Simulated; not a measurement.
Lu, charge +2, doublet (a state made from the parent by changing its charge; the spin is typed, not shown lowest) (core potentials on Lu).

Input for the program:
Input:
```yaml
crystal:
  periodic: [false, false, false]
  atoms:
    - {symbol: Lu, position_ang: [0.00000000, 0.00000000, 0.00000000]}
basis:
  gaussian:
    orbitals: def2-SV_P_.json
hamiltonian:
  xc: r2scan
total_charge: 2
magnetization: {spin_polarized: true, initial_magnetization: 1}
```
The basis file holds def2-SV(P) in the JSON format of the Basis Set Exchange.

**Question.** What does this run give for the <S^2>, number of basis functions?

**Answer.** 
The <S^2> comes out as 0.751. The number of basis functions comes out as 72.

**Question.** Roughly what does it cost on one core?

**Answer.** about 28 core-seconds (a rough figure).
